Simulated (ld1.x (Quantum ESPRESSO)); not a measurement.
Scattering properties, ultrasoft potential for gallium

ld1.x (Quantum ESPRESSO) 7.5 input, shortened:

```
&input
   title='Ga', zed=31., rel=1, dft='PZ', iswitch=3,
   config='[Ar] 3d10 4s2 4p1 4f-2'
 /
 &inputp
   pseudotype=3, tm=.true., lloc=-1, rcloc=1.80,
   nlcc=.true., rcore=1.00,
   which_augfun='PSQ', rmatch_augfun_nc=.true.
 /
7
4S  1  0   2.00   0.00  1.60  2.20  0.0
4S  1  0   0.00   1.20  1.60  2.20  0.0
3P  2  1   6.00   0.00  0.95  1.25  0.0
4P  3  1   1.00   0.00  0.95  1.25  0.0
3D  3  2  10.00   0.00  1.00  1.30  0.0
3D  3  2   0.00   1.65  1.00  1.30  0.0
4F  4  3  -2.00  -0.10  1.60  2.15  0.0
 &test
   configts(1)='3p6 3d10 4s2 4p1'
 /
```

The phase is arctan(r·u′/u) with u = r·R(r), unwrapped; energies in Ry, scanned from -9 to 5 Ry. A pole is an energy at which the radial function vanishes at the test radius. The pseudo phase is shifted by a multiple of π to meet the all-electron one at the reference energy, and phase errors are pseudo minus all-electron; the curves can meet again beyond the range given. Levels narrower than the energy grid can be missing from the lists of poles. n/a: not evaluated, since a narrow level or a reset projector energy made the automatic matching unsafe.

| channel | radius (bohr) | reference energy (Ry) | poles, all-electron | poles, pseudo | unbroken range about the reference energy with phases within 0.05 rad | phase error 1 Ry above the reference energy (rad) |
| --- | --- | --- | --- | --- | --- | --- |
| s | 2.39 | -0.67 | 0.94 | 0.94 | below 4.0 | -0.000 |
| p | 2.39 | -0.20 | 2.16 | 2.16 | n/a | n/a |
| d | 2.39 | -1.43 | -1.36, 4.33 | -1.36, 4.34 | the whole range | +0.000 |
| f | 2.39 | -0.10 | none | none | below 2.5 | +0.000 |

Phases in the s channel:

```json
{"E (Ry)": "-9.00", "all-electron": "1.422", "pseudo": "1.422"}
{"E (Ry)": "-8.76", "all-electron": "1.420", "pseudo": "1.420"}
{"E (Ry)": "-8.52", "all-electron": "1.417", "pseudo": "1.417"}
{"E (Ry)": "-8.28", "all-electron": "1.415", "pseudo": "1.415"}
{"E (Ry)": "-8.04", "all-electron": "1.412", "pseudo": "1.412"}
{"E (Ry)": "-7.80", "all-electron": "1.409", "pseudo": "1.409"}
{"E (Ry)": "-7.56", "all-electron": "1.406", "pseudo": "1.406"}
{"E (Ry)": "-7.32", "all-electron": "1.403", "pseudo": "1.403"}
{"E (Ry)": "-7.08", "all-electron": "1.400", "pseudo": "1.399"}
{"E (Ry)": "-6.84", "all-electron": "1.396", "pseudo": "1.396"}
{"E (Ry)": "-6.60", "all-electron": "1.392", "pseudo": "1.392"}
{"E (Ry)": "-6.36", "all-electron": "1.388", "pseudo": "1.388"}
{"E (Ry)": "-6.12", "all-electron": "1.383", "pseudo": "1.383"}
{"E (Ry)": "-5.88", "all-electron": "1.379", "pseudo": "1.378"}
{"E (Ry)": "-5.64", "all-electron": "1.373", "pseudo": "1.373"}
{"E (Ry)": "-5.40", "all-electron": "1.368", "pseudo": "1.367"}
{"E (Ry)": "-5.16", "all-electron": "1.361", "pseudo": "1.361"}
{"E (Ry)": "-4.92", "all-electron": "1.355", "pseudo": "1.354"}
{"E (Ry)": "-4.68", "all-electron": "1.347", "pseudo": "1.347"}
{"E (Ry)": "-4.44", "all-electron": "1.339", "pseudo": "1.338"}
{"E (Ry)": "-4.20", "all-electron": "1.329", "pseudo": "1.329"}
{"E (Ry)": "-3.96", "all-electron": "1.319", "pseudo": "1.318"}
{"E (Ry)": "-3.72", "all-electron": "1.306", "pseudo": "1.306"}
{"E (Ry)": "-3.48", "all-electron": "1.292", "pseudo": "1.292"}
{"E (Ry)": "-3.24", "all-electron": "1.275", "pseudo": "1.275"}
{"E (Ry)": "-3.00", "all-electron": "1.255", "pseudo": "1.255"}
{"E (Ry)": "-2.76", "all-electron": "1.230", "pseudo": "1.230"}
{"E (Ry)": "-2.52", "all-electron": "1.200", "pseudo": "1.199"}
{"E (Ry)": "-2.28", "all-electron": "1.159", "pseudo": "1.159"}
{"E (Ry)": "-2.04", "all-electron": "1.105", "pseudo": "1.104"}
{"E (Ry)": "-1.80", "all-electron": "1.026", "pseudo": "1.026"}
{"E (Ry)": "-1.56", "all-electron": "0.904", "pseudo": "0.904"}
{"E (Ry)": "-1.32", "all-electron": "0.698", "pseudo": "0.697"}
{"E (Ry)": "-1.08", "all-electron": "0.320", "pseudo": "0.320"}
{"E (Ry)": "-0.84", "all-electron": "-0.270", "pseudo": "-0.270"}
{"E (Ry)": "-0.60", "all-electron": "-0.801", "pseudo": "-0.801"}
{"E (Ry)": "-0.36", "all-electron": "-1.110", "pseudo": "-1.110"}
{"E (Ry)": "-0.12", "all-electron": "-1.283", "pseudo": "-1.283"}
{"E (Ry)": "0.12", "all-electron": "-1.389", "pseudo": "-1.389"}
{"E (Ry)": "0.36", "all-electron": "-1.461", "pseudo": "-1.461"}
{"E (Ry)": "0.60", "all-electron": "-1.514", "pseudo": "-1.514"}
{"E (Ry)": "0.84", "all-electron": "-1.555", "pseudo": "-1.555"}
{"E (Ry)": "1.08", "all-electron": "-1.589", "pseudo": "-1.589"}
{"E (Ry)": "1.32", "all-electron": "-1.619", "pseudo": "-1.619"}
{"E (Ry)": "1.56", "all-electron": "-1.645", "pseudo": "-1.645"}
{"E (Ry)": "1.80", "all-electron": "-1.671", "pseudo": "-1.671"}
{"E (Ry)": "2.04", "all-electron": "-1.695", "pseudo": "-1.696"}
{"E (Ry)": "2.28", "all-electron": "-1.720", "pseudo": "-1.721"}
{"E (Ry)": "2.52", "all-electron": "-1.747", "pseudo": "-1.748"}
{"E (Ry)": "2.76", "all-electron": "-1.776", "pseudo": "-1.778"}
{"E (Ry)": "3.00", "all-electron": "-1.809", "pseudo": "-1.812"}
{"E (Ry)": "3.24", "all-electron": "-1.848", "pseudo": "-1.854"}
{"E (Ry)": "3.48", "all-electron": "-1.895", "pseudo": "-1.907"}
{"E (Ry)": "3.72", "all-electron": "-1.956", "pseudo": "-1.979"}
{"E (Ry)": "3.96", "all-electron": "-2.037", "pseudo": "-2.085"}
{"E (Ry)": "4.20", "all-electron": "-2.153", "pseudo": "-2.258"}
{"E (Ry)": "4.44", "all-electron": "-2.329", "pseudo": "-2.575"}
{"E (Ry)": "4.68", "all-electron": "-2.606", "pseudo": "-3.152"}
{"E (Ry)": "4.92", "all-electron": "-3.018", "pseudo": "-3.800"}
```

Cost: the run behind this took 2.6 s of wall time on one thread (processor not recorded).
